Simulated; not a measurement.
Reactions of C2H7InOS, SMILES `C[CH2][In]([OH])[SH]`.

Gas-phase electronic energies from the program, PBE0-D4/def2-TZVP geometries. CCSD(T)/CBS is the MP2 limit (def2-TZVPP, def2-QZVPP) plus CCSD(T) − MP2 in def2-TZVPP, frozen cores. This one scheme is used for every species. DFT in def2-TZVPP. B3LYP here is the variant with VWN-RPA as its local correlation; programs differ in this. Elements past krypton have def2 core potentials. For Ga, In, Sn outer-core shells are correlated without core-valence functions, which leaves a few kJ/mol of doubt a bond. Scalar relativity is left out up to krypton. One conformer a species, not always the lowest.

| reaction | CCSD/CBS(def2) (kcal/mol) | B3LYP-D4 (kcal/mol) | ωB97M-V (kcal/mol) | CCSD(T)/CBS(def2) (kcal/mol) |
| --- | --- | --- | --- | --- |
| `C[CH2][In]([OH])[SH]` + HCl → `[OH][In]([SH])[Cl]` + `CC` | -32.6 | -33.4 | -33.1 | -31.7 |
| `C[CH2][In]([OH])[SH]` + `[CH3][SnH2][SiH2]Cl` → `C[CH2][In]([OH])[Cl]` + `[CH3][SnH2][SiH2]S` | 1.3 | 1.1 | 1.4 | 1.3 |
| `C[CH2][In]([OH])[SH]` + `OC(O)F` → `CCOC(O)F` + `[OH][InH][SH]` | 13.1 | 10.7 | 10.5 | 13.5 |
| `C[CH2][In]([OH])[SH]` + `CNC` → `C[CH2][In]([SH])[N](C)C` + H₂O | 5.6 | 6.8 | 7.0 | 4.8 |
| `C[CH2][In]([OH])[SH]` + `[OH][Ga]([OH])[F]` → `[OH][In]([OH])[SH]` + `C[CH2][Ga]([OH])[F]` | 3.0 | 3.2 | 3.4 | 2.9 |
| `C[CH2][In]([OH])[SH]` + H₂O → `C[CH2][In]([OH])[OH]` + H₂S | 15.1 | 14.6 | 15.0 | 15.1 |
| `C[CH2][In]([OH])[SH]` + CH₃OH → `C[O][In]([OH])[SH]` + `CC` | -9.3 | -10.0 | -9.0 | -9.3 |
| `C[CH2][In]([OH])[SH]` + `Sc1ccccc1` → `[OH][In]([SH])[SH]` + `CCc1ccccc1` | -29.8 | -28.7 | -29.6 | -29.0 |
| `C[CH2][In]([OH])[SH]` → `C[CH](O)[InH][SH]` | 32.8 | 29.4 | 29.6 | 32.8 |
| `C[CH2][In]([OH])[SH]` + H–F → `C[CH2][In]([F])[SH]` + H₂O | -9.0 | -10.3 | -9.9 | -8.5 |

Largest T1 diagnostic: 0.016, for `[OH][In]([OH])[SH]`.

Wall times of runs on species here (2 to 19 atoms): PBE0-D4/def2-TZVPP single point (26 runs), 0.15 to 13 s each on 2 to 4 threads, plus one NVIDIA H100 GPU for 6 of the runs; PBE0-D4/def2-TZVP vibrational analysis (16 runs), 0.8 s to 6.2 min each on 2 to 4 threads, plus one NVIDIA H100 GPU for one of the runs. They ran on various AMD EPYC and Arm Neoverse processors (where recorded). Some hosts and some GPUs were shared, and the program was a development build.
